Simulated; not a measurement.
`CB[Te]C` and `CBOC` differ in one element.

PBE0-D4/def2-TZVP geometries, multiplicity 1. Each molecule was computed in one conformer, which needn't be the lowest.

Elements past krypton have def2 core potentials.

```tsv
property	`CB[Te]C`
HOMO–LUMO gap (PBE0/def2-TZVPP) / eV	5.49
HOMO–LUMO gap (ωB97M-V/def2-TZVPP) / eV	9.40
size of the dipole moment (B3LYP/def2-TZVPP) / D	1.45
LUMO energy (ωB97M-V/def2-TZVPP) / eV	0.86
size of the dipole moment (ωB97M-V/def2-TZVPP) / D	1.47
HOMO energy (PBE/def2-TZVPP) / eV	-5.57
```

Problem. Give the same properties after the change, and the shifts. (Estimate.)

Solution. The calculation gave: 
```json
{"property": "HOMO–LUMO gap (PBE0/def2-TZVPP) / eV", "`CBOC`": "8.61", "shift": "3.12"}
{"property": "HOMO–LUMO gap (ωB97M-V/def2-TZVPP) / eV", "`CBOC`": "12.80", "shift": "3.40"}
{"property": "size of the dipole moment (B3LYP/def2-TZVPP) / D", "`CBOC`": "1.06", "shift": "-0.39"}
{"property": "LUMO energy (ωB97M-V/def2-TZVPP) / eV", "`CBOC`": "2.07", "shift": "1.21"}
{"property": "size of the dipole moment (ωB97M-V/def2-TZVPP) / D", "`CBOC`": "1.06", "shift": "-0.41"}
{"property": "HOMO energy (PBE/def2-TZVPP) / eV", "`CBOC`": "-6.90", "shift": "-1.33"}
```

With PBE0 the HOMO falls by 1.86 eV and the LUMO rises by 1.25 eV, so the gap widens by about 3.11 eV. PBE moves the HOMO by -1.33 eV and ωB97M-V by -2.19 eV. Dipoles are sizes alone; their direction can turn.

B3LYP here is the variant with VWN-RPA as its local correlation; programs differ in this.

Spin–orbit coupling is left out; it splits and shifts lone-pair levels of the heavy atoms by tenths of an eV.

Positive LUMOs are unbound, so they and the gaps depend on the basis.

Wall-clock times of runs on species here (11 atoms): PBE0-D4/def2-TZVPP single point (2 runs), 2.7 to 3.6 s each on 2 to 4 threads; B97M-V/def2-TZVPP single point, 12 s on 2 threads; wB97M-V/def2-TZVPP single point (2 runs), 11 to 14 s each on 2 to 4 threads; PBE0-D4/def2-TZVP relaxation (2 runs), 19 to 28 s each on 2 to 4 threads; PBE0-D4/def2-TZVP vibrational analysis, 2.5 min on 2 threads. The processor was Arm Neoverse V1 (where recorded). Some hosts were shared with other jobs. The program was a development build.
